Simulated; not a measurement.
Excited configurations of the radium ion Ra2+: one electron is placed in a higher orbital outside [Hg] 6p5. The ground configuration is [Rn]. Method: Dirac Kohn-Sham, LDA (Slater exchange, Perdew-Wang correlation), spin-unpolarised, spherical densities, point nucleus; open shells are shared between the two j in proportion to 2j + 1; computed with a radial shooting solver on a logarithmic mesh with Libxc functionals. Excitation = E - E(ground); binding = E(ion) - E, where the ion is the core of charge +3; n* = 3/sqrt(2 binding) in atomic units, and the quantum defect is n - n*. Eigenvalue and <r> are those of j = l + 1/2.

| outer orbital | excitation (eV) | binding (eV) | quantum defect | eigenvalue (eV) | <r> (bohr) |
|---|---|---|---|---|---|
| 6d | 17.816 | 16.593 | 3.283 | -12.867 | 3.113 |
| 6f | 27.123 | 7.286 | 1.900 | -5.869 | 6.530 |
| 7s | 17.222 | 17.187 | 4.331 | -14.484 | 3.786 |
| 7d | 25.967 | 8.442 | 3.191 | -7.025 | 6.643 |
| 7f | 29.563 | 4.846 | 1.973 | -4.042 | 10.98 |

The Delta-SCF ionisation energy is 34.409 eV (NIST Atomic Spectra Database: 31 eV, theoretical). Self-interaction in the functional shifts the binding energies and quantum defects, so they are the method's values and not measured ones. Spin polarisation and multiplet splitting are left out, so open shells lie too high by an amount that depends on their filling. Sharing an open shell by 2j + 1 raises it above the true ground level by a part of the spin-orbit splitting, which enters the differences from NIST.

Beside tabulated values, note that spin-unpolarised runs miss the spin-polarisation part of the exchange energy of open shells.

Run times: 7 timed runs behind this needed 0.25 to 0.3 s of wall time each (median 0.28 s), on one thread (processor not recorded).
